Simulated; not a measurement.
```yaml
crystal:
  periodic: [false, false, false]
  atoms:
    - {symbol: Ru, position_ang: [0.000304, -0.000210, 0.000007]}
    - {symbol: C, position_ang: [0.669107, -1.006619, 1.880571]}
    - {symbol: C, position_ang: [-0.757242, -0.985355, 1.895580]}
    - {symbol: C, position_ang: [-1.173906, 0.378476, 1.867547]}
    - {symbol: C, position_ang: [-0.005063, 1.210907, 1.834969]}
    - {symbol: C, position_ang: [1.143302, 0.348328, 1.843568]}
    - {symbol: H, position_ang: [1.290366, -1.904206, 1.882960]}
    - {symbol: H, position_ang: [-1.412692, -1.857143, 1.910027]}
    - {symbol: H, position_ang: [-2.208853, 0.725622, 1.854861]}
    - {symbol: H, position_ang: [0.010724, 2.301403, 1.841062]}
    - {symbol: H, position_ang: [2.185939, 0.668002, 1.858229]}
    - {symbol: C, position_ang: [0.799335, 0.952417, -1.893294]}
    - {symbol: C, position_ang: [-0.625380, 1.037386, -1.867935]}
    - {symbol: C, position_ang: [-1.157969, -0.297158, -1.838517]}
    - {symbol: C, position_ang: [-0.048143, -1.208534, -1.843328]}
    - {symbol: C, position_ang: [1.154496, -0.428390, -1.879123]}
    - {symbol: H, position_ang: [1.493143, 1.794012, -1.906664]}
    - {symbol: H, position_ang: [-1.206344, 1.961455, -1.865493]}
    - {symbol: H, position_ang: [-2.213447, -0.571736, -1.850236]}
    - {symbol: H, position_ang: [-0.110746, -2.297299, -1.853612]}
    - {symbol: H, position_ang: [2.173061, -0.821358, -1.871158]}
basis:
  gaussian: {orbitals: def2-TZVP, initial_orbitals: start.molden}
total_charge: 1
magnetization: {spin_polarized: true, initial_magnetization: 1}
hamiltonian: {xc: {name: wB97M-V}}
scf: {omitted_lower_state_checks: [starts]}
output: {orbitals: {seedname: orbitals}}
```

The file start.molden holds the orbitals of an earlier run on this structure, at another level or in another basis.

```sh
$ dft run in.yaml --threads 4 --pin off --events-out ev --progress --plain --max-ram 6963MiB
```

Task: Does this run fit into the memory that it is given?

Result: No. It has 410 basis functions, and the program plans for 8 GiB where 7 GiB are given.

Timing: the wB97M-V/def2-TZVP single point behind this (21 atoms in its input) lasted 8 s of wall time on 4 threads of Intel Xeon at 2.6 GHz. The host was shared with other jobs. The program was a development build.
